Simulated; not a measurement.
All-electron atom: Po67+ in [Ne] 3s2 3p5 (the NIST ground configuration). Calculated with a radial shooting solver on a logarithmic mesh with Libxc functionals: scalar-relativistic Kohn-Sham, exchange-only LDA, spin-polarised, spherical densities, point nucleus; open shells are filled with parallel spins first (spin-orbit coupling, left out, can overturn this in heavy ions).

Normalised radial functions P(r) = r R(r), r in bohr:

r	2s down	2p down	3s down
0.001267	1.0807	0.0420	0.5528
0.001572	1.2432	0.0597	0.6353
0.001952	1.4189	0.0848	0.7243
0.002403	1.5966	0.1188	0.8137
0.002982	1.7826	0.1682	0.9065
0.003701	1.9580	0.2375	0.9926
0.004593	2.1051	0.3339	1.0624
0.005701	2.1992	0.4665	1.1025
0.007019	2.2095	0.6388	1.0967
0.008711	2.0989	0.8759	1.0242
0.01081	1.8225	1.1840	0.8615
0.01342	1.3406	1.5710	0.5886
0.01665	0.6297	2.0360	0.1961
0.02067	-0.3010	2.5611	-0.3032
0.02545	-1.3466	3.0839	-0.8386
0.03158	-2.4626	3.5736	-1.3563
0.0392	-3.4199	3.9098	-1.6893
0.04865	-4.0020	3.9835	-1.6655
0.06038	-4.0430	3.7163	-1.1504
0.07494	-3.5183	3.1093	-0.1410
0.09226	-2.6328	2.3066	1.1015
0.1145	-1.6144	1.4381	2.2695
0.1421	-0.7882	0.7312	2.8618
0.1764	-0.2919	0.2889	2.6592
0.2189	-0.0771	0.0835	1.8643
0.2717	-0.0134	0.0164	0.9644
0.3345	-0.0015	0.0022	0.3670
0.4151	-0.0001	0.0001	0.0893
0.5152	0.0000	0.0000	0.0131

2s down: eigenvalue -22223 eV, 1 radial node at r = 0.0194 bohr, <r> = 0.0648 bohr, 90 % of the charge inside 0.101 bohr. 2p down: eigenvalue -19777.1 eV, 0 radial nodes, <r> = 0.0590 bohr, 90 % of the charge inside 0.0961 bohr. 3s down: eigenvalue -8773.0 eV, 2 radial nodes at r = 0.0182, 0.0768 bohr, <r> = 0.158 bohr, 90 % of the charge inside 0.230 bohr.

Run time: the calculation behind this took 0.13 s of wall time on one thread (processor not recorded).
